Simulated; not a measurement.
Gas-phase electronic energies from the program, PBE0-D4/def2-TZVP geometries. CCSD(T)/CBS adds triple-zeta CCSD(T) − MP2 to the extrapolated MP2 energy (def2 sets, frozen cores). This one scheme is used for every species. DFT in def2-TZVPP. HSE06 is defined as in plane-wave codes. No spin–orbit coupling; open shells (•) take unrestricted orbitals. One conformer a species, not always the lowest.

Reaction (homolysis of the O–Si bond): `C=C[SiH2]O[SiH2]F` → `C=C[SiH2][O]`• + `F[SiH2]`•

```tsv
level	ΔE (kJ/mol)	difference from CCSD(T)/CBS
PBE-D4	547.3	-54.6
revPBE-D4	534.2	-67.7
B97M-V	567.9	-34.0
r2SCANh-D4	558.7	-43.2
BHLYP-D4	569.5	-32.4
ωB97M-V	588.9	-13.0
PBE	537.6	-64.3
PBE0	553.4	-48.5
HSE06	553.7	-48.2
BHLYP	556.4	-45.5
MP2/def2-SVP	598.1	-3.8
CCSD/def2-SVP	559.5	-42.4
HF/def2-TZVPP	464.6	-137.3
SCS-MP2/def2-TZVPP	610.6	8.7
SCS-MP2/def2-QZVPP	621.3	19.4
HF/CBS(def2)	466.6	-135.3
CCSD(T)/CBS	601.9	0
```

Largest T1 diagnostic among the species: 0.018.

The D4 term adds +15.3 kJ/mol with B3LYP and +8.7 kJ/mol with PBE0; it sums over pairs of atoms, weighted by their polarisabilities, and B3LYP, whose exchange is more repulsive, gets the larger term. In def2-TZVPP, CCSD(T) changes the Hartree–Fock value by +121.1 kJ/mol (the triples alone add +7.1 kJ/mol) and MP2 changes it by +158.8 kJ/mol; breaking electron pairs costs correlation energy, which Hartree–Fock lacks.

B3LYP here is the variant with VWN-RPA as its local correlation; programs differ in this.

CCSD(T)/CBS has its own doubt, a few kJ/mol and more with outer-core shells, so smaller differences from it don't rank the levels.

Wall-clock times of runs on species here (4 to 13 atoms): BHLYP-D4/def2-TZVPP single point (3 runs), 2 to 10 s each on 2 to 4 threads, plus one NVIDIA H100 GPU for one of the runs; CCSD(T)/def2-QZVPP single point (2 runs), 12 s to 3.9 min each on one NVIDIA H100 GPU, with 2 to 3 threads. The processor was Arm Neoverse V1 (where recorded). Some hosts and some GPUs were shared with other jobs. The program was a development build.
